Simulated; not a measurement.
The lutetium ion Lu3+, configuration [Xe] 4f13 6s1 (not the ground configuration). All-electron calculation, Dirac Kohn-Sham, LDA (Slater exchange, VWN5 correlation), spin-unpolarised, spherical densities, finite nucleus; open shells fill j = l - 1/2 first; Fermi nuclear charge, rms radius 5.37 fm. Program: a radial shooting solver on a logarithmic mesh with Libxc functionals.

Radial electron density D(r) = 4 pi r^2 rho(r):

```
   r/bohr * D(r) (the largest magnitude, 128, reaches the edge; | marks zero)
 0.001287 |   *
 0.001486 |    *
  0.00173 |     *
 0.002014 |       *
 0.002326 |         *
 0.002708 |           *
 0.003153 |              *
 0.003641 |                 *
 0.004239 |                    *
 0.004934 |                        *
 0.005699 |                           *
 0.006634 |                               *
 0.007723 |                                   *
  0.00892 |                                      *
  0.01038 |                                        *
  0.01209 |                                          *
  0.01396 |                                          *
  0.01625 |                                         *
  0.01892 |                                       *
  0.02185 |                                      *
  0.02544 |                                     *
  0.02961 |                                      *
   0.0342 |                                        *
  0.03982 |                                             *
  0.04635 |                                                  *
  0.05353 |                                                     *
  0.06232 |                                                      *
  0.07255 |                                                   *
  0.08378 |                                              *
  0.09754 |                                          *
   0.1136 |                                          *
   0.1311 |                                             *
   0.1527 |                                                *
   0.1777 |                                                *
   0.2053 |                                           *
   0.2389 |                                 *
   0.2782 |                         *
   0.3213 |                       *
    0.374 |                          *
   0.4354 |                            *
   0.5028 |                           *
   0.5854 |                     *
   0.6815 |               *
    0.787 |          *
   0.9162 |       *
    1.067 |      *
    1.232 |    *
    1.434 |  *
    1.669 | *
    1.928 |*
    2.245 |*
    2.613 *
    3.018 *
    3.513 *
     4.09 *
    4.723 *
    5.499 *
    6.401 *
    7.393 *
```

D(r) has 4 maxima, at r = 0.0133, 0.0594, 0.165, 0.446 bohr, and minima at 0.0258, 0.107, 0.316 bohr, inside which lie 2.02, 11.10, 29.81 electrons.

Time and hardware: the run behind this took 0.19 s of wall time on one thread (processor not recorded).
